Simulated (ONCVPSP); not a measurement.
**Reading a pseudo-wave (Po (Z = 84))**

Columns: radius, all-electron u(r) and pseudo u(r) of the 6p shell (level -5.65 eV) of polonium in the configuration [Xe] 4f14 5d10 6s2 6p4; PBEsol, scalar-relativistic, ONCV scheme, ONCVPSP 4.0.1.

| r (bohr) | all-electron | pseudo |
| --- | --- | --- |
| 0.125 | -0.1385 | 0.0034 |
| 0.250 | 0.1477 | 0.0134 |
| 0.375 | 0.1442 | 0.0302 |
| 0.500 | -0.0901 | 0.0538 |
| 0.625 | -0.2676 | 0.0843 |
| 0.750 | -0.3115 | 0.1219 |
| 0.875 | -0.2482 | 0.1664 |
| 1.000 | -0.1241 | 0.2173 |
| 1.125 | 0.0223 | 0.2731 |
| 1.250 | 0.1669 | 0.3320 |
| 1.375 | 0.2966 | 0.3915 |
| 1.500 | 0.4060 | 0.4494 |
| 1.625 | 0.4937 | 0.5038 |
| 1.750 | 0.5609 | 0.5528 |
| 1.875 | 0.6096 | 0.5950 |
| 2.000 | 0.6424 | 0.6290 |
| 2.125 | 0.6618 | 0.6531 |
| 2.250 | 0.6700 | 0.6664 |
| 2.375 | 0.6693 | 0.6687 |
| 2.500 | 0.6614 | 0.6614 |
| 2.625 | 0.6479 | 0.6479 |
| 2.750 | 0.6301 | 0.6301 |
| 2.875 | 0.6091 | 0.6091 |
| 3.000 | 0.5857 | 0.5857 |
| 3.125 | 0.5608 | 0.5608 |
| 3.250 | 0.5349 | 0.5349 |

Problem. How many radial nodes do the two functions have?

Solution. The all-electron 6p function has n − l − 1 = 4 (the table is too coarse to show those close to the nucleus); the pseudo-wave has 0, since the states of the same l below it are removed with the core.

Problem. At about which radius was the pseudo-wave matched?

Solution. 2.50 bohr, where the columns begin to agree (steps of 0.12 bohr).

Problem. Is the pseudo-wave norm-conserving?

Solution. Yes: the ONCV scheme keeps the norm inside the radius equal to the all-electron one, which fixes the energy derivative of the logarithmic derivative at the level.

The ONCVPSP run behind this took 3.3 s of wall time on one thread (processor not recorded).
